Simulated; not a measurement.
Start from `N=[CH][AlH][F]` and change one atom or group to get `N=[CH][Al]([F])[SH]`.

PBE0-D4/def2-TZVP geometries, multiplicity 1. Each molecule was computed in one conformer, which needn't be the lowest.

| property | `N=[CH][AlH][F]` |
| --- | --- |
| zero-point energy (PBE0-D4/def2-TZVP) / kJ/mol | 105.5 |
| HOMO–LUMO gap (ωB97M-V/def2-TZVPP) / eV | 9.12 |
| ideal-gas entropy at 298 K and 1 bar (rigid rotor, harmonic PBE0-D4/def2-TZVP) / J/(mol·K) | 308 |
| size of the dipole moment (B3LYP/def2-TZVPP) / D | 1.96 |
| LUMO energy (B3LYP/def2-TZVPP) / eV | -2.31 |
| size of the dipole moment (PBE/def2-TZVPP) / D | 1.74 |

(1) What does the change do to each property? (An estimate is asked.)

Results:

(1) Computed: 
```
                                                                                  property  `N=[CH][Al]([F])[SH]`  shift
                                            zero-point energy (PBE0-D4/def2-TZVP) / kJ/mol                  113.3    7.8
                                                   HOMO–LUMO gap (ωB97M-V/def2-TZVPP) / eV                  10.07   0.95
ideal-gas entropy at 298 K and 1 bar (rigid rotor, harmonic PBE0-D4/def2-TZVP) / J/(mol·K)                    350     42
                                          size of the dipole moment (B3LYP/def2-TZVPP) / D                   2.83   0.87
                                                       LUMO energy (B3LYP/def2-TZVPP) / eV                  -2.01   0.30
                                            size of the dipole moment (PBE/def2-TZVPP) / D                   2.82   1.08
```

With PBE0 the HOMO falls by 0.51 eV and the LUMO rises by 0.28 eV, so the gap widens by about 0.79 eV. PBE moves the HOMO by -0.48 eV and ωB97M-V by -0.50 eV. The zero-point energy changes by 7.8 kJ/mol with +3 modes. Dipoles are sizes alone; their direction can turn.

B3LYP here is the variant with VWN-RPA as its local correlation; programs differ in this.

Positive LUMOs are unbound, so they and the gaps depend on the basis.

Wall times of runs on species here (7 to 8 atoms): PBE0-D4/def2-TZVPP single point (2 runs), 4.2 to 4.3 s each; B97M-V/def2-TZVPP single point (2 runs), 9.6 to 14 s each; wB97M-V/def2-TZVPP single point (2 runs), 16 to 17 s each; PBE0-D4/def2-TZVP relaxation (2 runs), 35 to 48 s each; PBE0-D4/def2-TZVP vibrational analysis (2 runs), 2.8 to 3.1 min each. They ran on 2 threads of Arm Neoverse V1 or Intel Xeon at 2.5 GHz. The hosts were shared, so the times are rough. The program was a development build.
